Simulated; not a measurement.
Starting geometry of a relaxation: C2H8GaN (intended: SMILES CN[CH2][GaH2]), H7 moved onto Ga4.

```xyz
12

C     -1.1933     1.2732     0.4191
N     -1.1214    -0.1747     0.3484
C     -0.0426    -0.6424    -0.4747
Ga     1.7160    -0.0861     0.1105
H     -2.2432     1.5117     0.7350
H     -0.9134     1.7645    -0.5308
H      1.1527    -1.1223     1.1620
H     -2.0187    -0.5291    -0.0788
H     -0.1169    -1.7590    -0.4644
H     -0.2822    -0.3617    -1.5334
H      2.9362    -1.1791    -0.1081
H      2.1269     1.3049     0.4153
```
Charge 0, spin multiplicity 1.

### Question
Describe the outcome of relaxing it with B3LYP (VWN5)/def2-TZVP, restricted.

### Answer
After 19 energy evaluations the energy has fallen by 422.0 kJ/mol and it keeps the bonding that the shown geometry already has, which is not the intended one. The end point (C1): minimum.

Final geometry:
```xyz
12

C     -1.5123     1.2009     0.0433
N     -1.0574    -0.0082     0.0302
C     -0.0904    -0.5955    -0.7893
Ga     1.7363    -0.4544     0.4561
H     -2.1372     1.5213     0.8616
H     -1.2288     1.8811    -0.7460
H      1.1526    -1.0525     1.8226
H     -1.3229    -0.5906     0.8207
H     -0.2665    -1.6592    -0.9117
H      0.0592    -0.0508    -1.7150
H      2.8071    -1.3288    -0.3132
H      1.8604     1.1367     0.4406
```

Another start of this set ends 161.0 kJ/mol lower at this level (bonds 1 C–C, 4 C–H, 1 C–N, 3 Ga–H, 1 Ga–N, 1 H–N; Cs). Bonds are judged by distance (1.2 times the sum of covalent radii, 1.32 for bridging hydrogen, 1.5 where pieces are held stiffly; atoms across a flat four-ring of two O, N, S or halogen bridges, and doubly bridged s-block atoms, are not joined).
